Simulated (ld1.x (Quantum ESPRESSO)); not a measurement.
**Building the PAW potential for Pm (Z = 61) (LDA (PZ), scalar-relativistic).**

```json
{
  "Element": "promethium",
  "Generator": "ld1.x (Quantum ESPRESSO) 7.5",
  "Type": "PAW",
  "Functional": "LDA (PZ)",
  "Relativity": "scalar-relativistic",
  "Frozen core": "[Kr] 4d10",
  "Valence charge": "15",
  "Reference configuration": "4f5 5s2 5p6 5d0 6s2 6p0",
  "Partial waves": "5s (bound): rcut 2.10, rcutus 2.45 bohr; 6s (bound): rcut 2.10, rcutus 2.45 bohr; 5p (bound): rcut 2.20, rcutus 2.80 bohr; 6p (bound, empty): rcut 2.20, rcutus 2.80 bohr; 5d (bound, empty): rcut 3.55, rcutus 4.40 bohr; 5d channel at 2.1 Ry: rcut 3.55, rcutus 4.40 bohr; 4f (bound): rcut 0.90, rcutus 1.00 bohr; 4f channel at 0.5 Ry: rcut 0.90, rcutus 1.00 bohr",
  "Local potential": "all-electron potential smoothed inside 2.85 bohr (lloc = -2)",
  "Core correction": "Bessel-smoothed model core inside 0.90 bohr",
  "Augmentation charge": "PSQ, inside the norm-conserving radii"
}
```

Q: Does the generator finish with these settings?

A: Yes, a potential is produced and its reference levels are reproduced.

Q: Estimate the cutoffs (Ry, on a coarse ladder) from which the occupation-weighted sum of valence levels, in a spherical-Bessel basis at the reference potential, stays within 10 and 1 mRy of its value at 400 Ry.

A: 180 Ry and 300 Ry.

Q: What does a ghost test show?

A: No extra level below or beside the all-electron valence levels (s, p, d, f tested).

Q: Is the overlap operator S = 1 + Σ q|β⟩⟨β| positive definite (Bessel basis up to 400 Ry)?

A: Yes: its lowest eigenvalue is 0.08 (p channel).

Q: Which valence shell sets the plane-wave cutoff?

A: 4f: its level needs 200 Ry to come within 1 mRy, against 15 Ry for 6s.

Its largest configuration-test error is +25 meV (4f5 5s2 5p6 5d0 6s0 6p0). Test run stopped at test 3 of 9 (negative rho).

Time and hardware: the calculation behind this needed 1.9 s (wall time) on one thread (processor not recorded).
